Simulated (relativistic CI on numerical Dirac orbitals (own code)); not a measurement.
## Energy levels of Cn LXXXVIII

Method of calculation: Dirac-Coulomb-Breit CI, separate exchange-only KLI orbitals for each configuration, model QED (radiative potential, 1s self-energy scaled to tabulated hydrogen-like ionisation energies up to Z = 110 and extrapolated), unscaled Slater integrals (own radial code, finite nucleus).

CI space (outside the closed core [Ne]): 3s2.3p6.3d7, 3s2.3p5.3d8, 3s2.3p4.3d9, 3s.3p6.3d8, 3p6.3d9, 3s2.3p6.3d6.4s, 3s.3p5.3d9, 3s2.3p6.3d6.4p, 3s2.3p6.3d6.4d, 3s2.3p4.3d8.4s, 3s2.3p5.3d7.4s, 3s2.3p6.3d6.4f, 3s2.3p6.3d5.4s2, 3s2.3p4.3d8.4p, 3s2.3p5.3d7.4p, 3s2.3p6.3d6.5s. Levels of other configurations are missing.

The lowest level is 3s2.3p6.3d7 4F_9/2, with 51 % of that term; Hund's rules for 3s2.3p6.3d7 give 4F with J = 9/2, in agreement.

```tsv
No.	Configuration	Term	J	E (Ry)	%	Landé g	Lifetime (s)
1	3s2.3p6.3d7	4F	9/2	0.000	51	1.178	
2	3s2.3p6.3d7	2P	3/2	1.804	49	1.177	
3	3s2.3p6.3d7	2D	5/2	2.875	54	1.178	3.15e-02
4	3s2.3p6.3d7	4F	7/2	35.475	79	1.139	6.87e-10
5	3s2.3p6.3d7	4F	9/2	36.057	42	1.098	1.32e-09
6	3s2.3p6.3d7	4P	3/2	36.864	38	1.036	7.12e-10
7	3s2.3p6.3d7	2H	11/2	36.985	100	1.061	1.58e-08
8	3s2.3p6.3d7	4P	5/2	37.162	51	1.337	1.31e-09
9	3s2.3p6.3d7	2P	1/2	37.208	52	1.593	1.07e-09
10	3s2.3p6.3d7	2F	7/2	38.225	65	1.036	6.40e-09
11	3s2.3p6.3d7	2F	5/2	38.687	56	1.023	2.61e-09
12	3s2.3p6.3d7	2D	3/2	41.236	89	0.803	2.56e-09
13	3s2.3p6.3d7	4F	5/2	71.738	72	1.054	4.07e-10
14	3s2.3p6.3d7	4P	3/2	72.396	37	1.114	4.71e-10
15	3s2.3p6.3d7	2H	9/2	72.588	54	0.987	7.82e-10
16	3s2.3p6.3d7	2G	7/2	72.928	49	1.004	7.81e-10
17	3s2.3p6.3d7	4P	1/2	73.046	52	1.690	6.34e-10
18	3s2.3p6.3d7	2D	5/2	76.366	61	1.147	7.08e-10
19	3s2.3p5.3d8	4G°	11/2	79.803	84	1.213	1.57e-12
20	3s2.3p5.3d8	2D°	5/2	81.382	54	1.185	3.61e-13
21	3s2.3p5.3d8	2F°	7/2	81.557	52	1.211	6.78e-13
22	3s2.3p5.3d8	4F°	9/2	82.121	56	1.195	1.38e-13
23	3s2.3p5.3d8	2P°	1/2	83.860	58	1.088	1.10e-13
24	3s2.3p5.3d8	2F°	7/2	85.545	45	1.200	6.41e-14
25	3s2.3p5.3d8	2P°	3/2	85.848	61	1.249	2.58e-13
26	3s2.3p5.3d8	2D°	5/2	85.935	58	1.148	1.17e-13
27	3s2.3p5.3d8	2P°	3/2	87.183	46	1.248	6.85e-14
28	3s2.3p6.3d7	2D	3/2	108.870	47	0.781	3.33e-10
29	3s2.3p5.3d8	4G°	9/2	116.123	63	1.140	3.57e-13
30	3s2.3p5.3d8	4F°	7/2	116.849	33	1.196	2.70e-13
```

Energies count from the lowest computed level; ° marks odd parity; lifetimes are radiative, by E1, M1, E2, M2 decay to levels of this space only; some are left blank where a channel outside the calculation adds to the decay or the decay crosses a small, uncertain gap.

The mean weight of the leading LS term, summed over parents, in these 30 levels is 57 %, and that of the leading jj configuration (from the same eigenvectors) 100 %, so jj coupling describes them better and the LS labels are nominal.

At this charge energies of transitions that change n are usually good to better than 1 %, and those within a shell (Δn = 0) to a few per cent.

LS names give the leading component of a level, which can be under half, so a name can repeat, a term be missing and a line seem to break the LS rules.

Time and hardware: the calculation behind this took 2.3 s of wall time on one thread (processor not recorded).
